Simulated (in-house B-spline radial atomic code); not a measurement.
## RPA and G0W0 on LDA exchange-only: Fr⁷⁺

Configuration [Xe] 4f14 5d10 6s2, mean-field start LDA exchange-only. Computed with a B-spline radial code for spherical atoms: all electrons, scalar-relativistic (spin-free one-electron X2C), finite nucleus, each spin shell either full or empty, empty states to l = 9 with an (l + 1/2)⁻⁴ tail; G0W0 by contour deformation at full frequency.

Without the two-electron picture change, the correlation of inner shells comes somewhat too large for so heavy an element.

Command:
```bash
python run_gw.py task.json out
```
Settings (radii: box in bohr, nucleus in fm):
```
Z                        87
electrons                80
configuration            [Xe] 4f14 5d10 6s2
hamiltonian              x2c
method                   lda,
lmax                     9
rms_radius               5.6951
spin_polarised           False
box_radius               8.41
intervals                65
ion_configuration        [Xe] 4f14 5d10 6s1
```

Run time, properties included: 14 s on 1 thread of Arm Neoverse V1, on a shared host.

Energies (hartree):

| term | value |
| --- | --- |
| mean-field total | -24231.57718 |
| Hartree-Fock functional on these orbitals | -24247.96265 |
| direct second order | -8.3544 |
| second-order exchange | 2.0569 |
| SOSEX correction | 1.9454 |

Task: What is the RPA correlation energy, and what remains with SOSEX?

Result: RPA gives -7.4067 hartree (-2.52 eV per electron); RPA + SOSEX gives -5.4613, and the second-order doubles -6.2975 hartree (no singles). RPA lacks exchange-type terms and so overcorrelates at short range.

Quasi-particle levels (eV):

```
level  occupied  mean field  Σx - vxc     Σc  QP weight    G0W0
   6s       yes     -101.31     -5.02      ?          ?       ?
   6p        no      -80.56      5.95  -1.82      0.972  -76.43
```

G0W0 = mean field + (Σx - vxc) + Σc, with Σc (partial-wave tail included) taken at the quasi-particle energy. Only the outer levels were computed. Levels of low weight are left out.

Task: Where does G0W0 put 6s?

Result: At -109.15 eV, with Σc = -2.82 eV and a quasi-particle weight of 0.971. The tabulated removal energy is 106 ± 2.1 eV (NIST, tabulated theory); the calculation leaves out spin-orbit coupling, Breit and QED terms, and what these don't explain is the method's own error.

Task: What does it cost to remove one electron (to [Xe] 4f14 5d10 6s1) by differences of total energies, each species on its own start (correlation terms add to the Hartree-Fock functional)?

Result: LDA exchange-only 107.83 eV, Hartree-Fock functional 105.81 eV, + RPA 108.90 eV, + RPA + SOSEX 108.25 eV, + second order 109.94 eV. Tabulated: 106 ± 2.1 eV (NIST, tabulated theory); the calculation leaves out spin-orbit coupling, Breit and QED terms, and what these don't explain is the method's own error.
